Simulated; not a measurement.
Spin states of TaN, started linear. Each multiplicity (1, 3, 5) was relaxed separately from this start (or a copy with other small noise):

```xyz
2

Ta    -0.0124    -0.0243    -1.1960
N      0.0124     0.0243     1.1960
```

Charge 0. Energies are electronic, without zero-point terms. Only these multiplicities were tried. The multiplicity alone is fixed; the spatial state is the one that the search reached.

Results with r2SCAN/def2-TZVP with def2 ECPs (unrestricted):

```tsv
state	ΔE (kcal/mol)	<S²>	point group	bonding	Hessian
broken-symmetry M_S = 0 state	0.0	0.80	C∞v	same bonds	minimum
triplet	1.6	2.04	C∞v	same bonds	minimum
quintet	47.3	6.02	C∞v	same bonds	minimum
```

- broken-symmetry M_S = 0 state: Distances (Å): Ta1–N2 1.686.
- triplet: Bonds (Å): Ta1–N2 1.693.
- quintet: Bond lengths (Å): Ta1–N2 1.831.

Spin–orbit coupling is left out, which matters for heavy atoms.
broken-symmetry M_S = 0 state: With <S²> = 0.80, this M_S = 0 solution mixes singlet and triplet and is not a pure singlet.
